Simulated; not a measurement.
Reactions of C3H9GaO2 (`CC(C)[O][GaH][OH]`).

Gas-phase electronic energies from the program, PBE0-D4/def2-TZVP geometries. CCSD(T)/CBS is the MP2 limit (def2-TZVPP, def2-QZVPP) plus CCSD(T) − MP2 in def2-TZVPP, frozen cores. DFT in def2-TZVPP. Elements past krypton have def2 core potentials. For Ga, I, Ti outer-core shells are correlated without core-valence functions, which leaves a few kJ/mol of doubt a bond. Scalar relativity is left out up to krypton. Each species was taken in one conformer, which may not be the lowest.

| reaction | CCSD(T)/CBS(def2) (kcal/mol) |
| --- | --- |
| `CC(C)[O][GaH][OH]` + `O[SiH2][SiH2]Cl` → `O[SiH2][GaH][OH]` + `CC(C)O[SiH2]Cl` | -15.7 |
| `CC(C)[O][GaH][OH]` → `[OH][GaH][OH]` + `C=CC` | 15.3 |
| `CC(C)[O][GaH][OH]` + `CO[CH2][AlH][F]` → `CO[CH2][GaH][OH]` + `CC(C)[O][AlH][F]` | ? |
| `CC(C)[O][GaH][OH]` + HI → `CC(C)I` + `[OH][GaH][OH]` | -11.0 |
| `CC(C)[O][GaH][OH]` + `[SH][Zn][Cl]` → `[OH][GaH][SH]` + `CC(C)[O][Zn][Cl]` | 7.0 |
| `CC(C)[O][GaH][OH]` + `[OH][GaH][F]` → `[OH][GaH][OH]` + `CC(C)[O][GaH][F]` | -2.0 |
| `CC(C)[O][GaH][OH]` + `C=NC[SiH3]` → `C=N[CH2][GaH][OH]` + `CC(C)O[SiH3]` | ? |
| `CC(C)[O][GaH][OH]` + `[OH][Ti]([OH])([OH])[OH]` → `CC(C)[O][Ti]([OH])([OH])[OH]` + `[OH][GaH][OH]` | -5.2 |

Fill in the missing values. (Best estimate.)

The program gave: `CC(C)[O][GaH][OH]` + `CO[CH2][AlH][F]` → `CO[CH2][GaH][OH]` + `CC(C)[O][AlH][F]`: -18.6 kcal/mol; `CC(C)[O][GaH][OH]` + `C=NC[SiH3]` → `C=N[CH2][GaH][OH]` + `CC(C)O[SiH3]`: -6.1 kcal/mol.

Largest T1 diagnostic: 0.024, for `[OH][Ti]([OH])([OH])[OH]`.

Wall-clock times of runs on species here (2 to 18 atoms): PBE0-D4/def2-TZVPP single point (21 runs), 0.35 to 13 s each on 2 to 4 threads, plus one NVIDIA H100 GPU for 6 of the runs; PBE0-D4/def2-TZVP vibrational analysis (14 runs), 3.6 s to 5.4 min each on 2 to 4 threads, plus one NVIDIA H100 GPU for 3 of the runs. They ran on various AMD EPYC and Arm Neoverse processors (where recorded). Some hosts and some GPUs were shared, and the program was a development build.
